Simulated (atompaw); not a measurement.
## Plane-wave convergence, PAW (atompaw) potential for Tc

```json
{
 "Element": "technetium (Tc)",
 "Generator": "atompaw 4.2.0.5",
 "Type": "PAW",
 "Functional": "LDA (PW92)",
 "Relativity": "non-relativistic",
 "Frozen core": "[Ar] 3d10",
 "Valence charge": "15",
 "Reference configuration": "4s2 4p6 4d5 5s2 5p0",
 "Partial waves": "4s (bound): rc 1.50 bohr; 5s (bound): rc 2.15 bohr; 4p (bound): rc 1.30 bohr; 5p (bound, empty): rc 2.15 bohr; 4d (bound): rc 1.80 bohr; 4d channel at -0.1 Ry: rc 1.80 bohr",
 "Local potential": "troulliermartins scheme with l = 3 at 1 Ry, radius 1.90 bohr",
 "Core correction": "smooth core density matched at 2.10 bohr",
 "Augmentation charge": "gaussian compensation charge, radius 1.90 bohr; PAW radius 2.15 bohr; waves and projectors: custom polynom vanderbiltortho"
}
```

The pseudo-atom Hamiltonian at the reference potential is diagonalised in spherical Bessel functions j_l(qr) that vanish at 20 bohr, with q² up to the cutoff. All-electron valence levels (Ry): 4s -5.1011, 5s -0.3674, 4p -3.2862, 5p -0.1158, 4d -0.5403.

**Question.** How do the lowest levels (Ry) of each channel move with the cutoff, and are there ghosts?

**Answer.**

```
cutoff (Ry)     s #1     s #2    s #3     p #1     p #2    p #3     d #1    f #1    f #2  Σ f·Δε (mRy)
          8  -4.8310  -0.3597  0.0069  -0.2283   0.0292  0.1273  -0.0715  0.1085  0.2273       21247.0
         15  -5.0940  -0.3671  0.0061  -3.0042  -0.1156  0.0467  -0.3940  0.1085  0.2272        2437.9
         25  -5.1005  -0.3673  0.0061  -3.2793  -0.1158  0.0466  -0.5359  0.1085  0.2272          64.6
         40  -5.1011  -0.3674  0.0061  -3.2854  -0.1158  0.0466  -0.5396  0.1085  0.2272           7.9
         55  -5.1011  -0.3674  0.0061  -3.2860  -0.1158  0.0466  -0.5403  0.1085  0.2272           1.2
         80  -5.1011  -0.3674  0.0061  -3.2862  -0.1158  0.0466  -0.5403  0.1085  0.2272           0.2
        400  -5.1011  -0.3674  0.0061  -3.2862  -0.1158  0.0466  -0.5403  0.1085  0.2272           0.0
```

Result: no extra level below or beside the all-electron valence levels (s, p, d, f tested); 10 mRy is reached at 40 Ry and 1 mRy at 60 Ry.

The atompaw run behind this took 0.66 s of wall time on one thread (processor not recorded).
